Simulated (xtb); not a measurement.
xtb input:

```bash
xtb mol.xyz --gfn 2 --sp --chrg 1 --uhf 0
```
mol.xyz:
```
3

As    -0.02388811    -0.04908631    -0.02812370
H     -0.00211194     1.45250692    -0.32091890
H      0.79041952     0.16734137     1.24900104
```

### Question
What final total energy does it print?

### Answer
-2.84361 Eh (GFN2-xTB).

This state (charge 1, singlet) is run at the relaxed geometry of the species with charge 0 and multiplicity 2.
